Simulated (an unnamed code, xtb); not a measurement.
## Isomers of C4H8Cl2OSi in order of energy

4 gas-phase structures of C4H8Cl2OSi, from a drawn sample of its isomers (lower ones may exist). Each was relaxed with GFN2-xTB; where two conformers were screened, the lower at r2SCAN-D4/def2-SVP//GFN2-xTB is listed:

A. `ClC[Si@]1(Cl)CCCO1`, a singlet
B. `C=CCO[Si](C)(Cl)Cl`, a singlet
C. `C=CO[Si@H](Cl)CCCl`, a singlet
D. `CC[Si@@]1(Cl)OC[C@H]1Cl`, a singlet

Question: Estimate their order in r2SCAN-D4/def2-SVP//GFN2-xTB energy at these geometries, lowest first.

Answer: Calculated order at r2SCAN-D4/def2-SVP//GFN2-xTB: B (0.000), A (0.703), D (1.458), C (1.682) eV.

Energies above the lowest of each column, in eV; the last columns are at r2SCAN-D4/def2-SVP geometries and were run for some of them only (a dash: not run or not comparable):

```
structure  GFN2-xTB  HF/STO-3G  r2SCAN-D4/def2-SVP//GFN2-xTB  r2SCAN-D4/def2-SVP  CCSD(T)/def2-SVP + ΔMP2/def2-TZVPP
        B     0.000      0.632                         0.000               0.000                               0.000
        A     0.349      0.000                         0.703               0.715                               0.791
        D     0.997      0.982                         1.458                   –                                   –
        C     0.780      2.203                         1.682                   –                                   –
```

CCSD(T)/def2-SVP + ΔMP2/def2-TZVPP puts B lowest of those it was run on; HF/STO-3G picks A. Some further structures that were screened fall inside this span and aren't listed. Flexible structures stand in one conformer each, not always the lowest. Frequencies (GFN2-xTB) were run for A, B alone. ΔMP2 is the change of the MP2 energy from the smaller to the larger basis.

Over these structures GFN2-xTB departs from r2SCAN-D4/def2-SVP//GFN2-xTB by 0.252 eV on average once a common shift is removed. The r2SCAN-D4/def2-SVP//GFN2-xTB energy: about 2.9 s on a shared host (unnamed code, xtb 6.7.1).

Hardware used for the timed run behind this: 4 threads of Arm Neoverse V1. The machine was shared, and the unnamed code was a development build.
